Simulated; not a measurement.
A set of 12 reactions (isomerisation), with CCSD(T)/CBS values in kJ/mol:

| reaction | ΔE |
| --- | --- |
| `N=C(F)CO` → `N/C(F)=C\O` | 30.2 |
| `F[SiH2]O[SiH2]Cl` → `O[SiH2][SiH](F)Cl` | 149.1 |
| `SC1[SiH2]S1` → `CS[Si]S` | -100.7 |
| `CC[O][Ga]([CH3])[F]` → `CC(C)[O][GaH][F]` | 29.1 |
| `O[C@@H]1C[C@@H]1O` → `CCOC=O` | -135.0 |
| `CC(C)[NH][Ti]([F])([F])[NH]C(C)C` → `CC[N](C)[Ti]([F])([F])[N](C)CC` | 69.5 |
| `NC1=C(O)C1` → `N=CC1CO1` | -91.1 |
| `N[Si]1(F)C=CO1` → `N#CC(O)(F)[SiH3]` | 413.1 |
| `[CH2][Si](O)(O)Cl`• → `CO[SiH]([O])Cl`• | 199.9 |
| `C[Si](N)(O)O[SiH3]` → `CN([SiH3])[SiH](O)O` | 146.6 |
| `O/C=C/[SiH2][SiH3]` → `C=C[SiH2]O[SiH3]` | -249.9 |
| `NC1=C(F)C1` → `N=C1CC1F` | -65.1 |

Program: an electronic-structure code. Geometries: PBE0-D4/def2-TZVP. ΔE: electronic, gas phase. CCSD(T)/CBS is the MP2 limit (def2-TZVPP, def2-QZVPP) plus CCSD(T) − MP2 in def2-TZVPP, frozen cores. This one scheme is used for every species. Double bonds are as drawn, so ΔE can hold a change between cis and trans. DFT in def2-TZVPP. B3LYP here is the variant with VWN-RPA as its local correlation; programs differ in this. Open shells (•) are unrestricted, without spin–orbit coupling. For Ga, Ti outer-core shells are correlated without core-valence functions, which leaves a few kJ/mol of doubt a bond. Scalar relativity is left out up to krypton. Each species was taken in one conformer, which may not be the lowest.

Task: Give the mean, mean absolute and largest difference (level minus CCSD(T)/CBS, kJ/mol) for: r2SCAN-D4, PBE0-D4, B3LYP-D4, ωB97M-V, B2PLYP, PBE0, B3LYP, HF/def2-TZVPP, MP2/def2-TZVPP, SCS-MP2/def2-TZVPP, CCSD/def2-TZVPP, SCS-MP2/def2-QZVPP, HF/CBS(def2), MP2/CBS(def2). (Estimate.)

Result: The calculation gave: 
| level | mean | mean absolute | largest |
| --- | --- | --- | --- |
| r2SCAN-D4 | 0.4 | 6.1 | 22.1 |
| PBE0-D4 | 1.4 | 10.2 | 37.0 |
| B3LYP-D4 | -6.4 | 9.0 | -23.3 |
| ωB97M-V | -1.4 | 3.6 | -11.7 |
| B2PLYP | -3.5 | 5.3 | -15.5 |
| PBE0 | 2.0 | 9.9 | 38.7 |
| B3LYP | -5.4 | 9.6 | -26.7 |
| HF/def2-TZVPP | -8.7 | 19.0 | -54.7 |
| MP2/def2-TZVPP | 3.4 | 5.5 | 17.8 |
| SCS-MP2/def2-TZVPP | -2.3 | 6.8 | -20.2 |
| CCSD/def2-TZVPP | -2.9 | 5.0 | -15.0 |
| SCS-MP2/def2-QZVPP | 0.1 | 5.4 | -15.5 |
| HF/CBS(def2) | -8.0 | 19.1 | -55.0 |
| MP2/CBS(def2) | 7.0 | 8.8 | 27.6 |

The largest T1 diagnostic in the set is 0.020, for `CC[N](C)[Ti]([F])([F])[N](C)CC` (customary mark 0.02).

CCSD(T)/CBS is a level of theory with its own doubt, and the functionals carry their triple-zeta basis error, so these figures describe this set and don't rank the functionals.

Wall times of runs on species here (8 to 27 atoms): PBE0-D4/def2-TZVPP single point (24 runs), 1.3 to 22 s each on 2 to 11 threads, plus one NVIDIA H100 GPU for 6 of the runs; wB97M-V/def2-TZVPP single point (24 runs), 3.8 to 56 s each on 2 to 11 threads, plus one NVIDIA H100 GPU for 6 of the runs; MP2/def2-QZVPP single point (23 runs), 3.1 to 36 s each on 2 to 11 threads, plus one NVIDIA H100 GPU for 8 of the runs; PBE0-D4/def2-TZVP vibrational analysis (10 runs), 70 s to 3.6 min each on 2 to 4 threads. They ran on various AMD EPYC, Arm Neoverse and Intel Xeon processors (where recorded). Some hosts and some GPUs were shared, so the times are rough. The program was a development build.
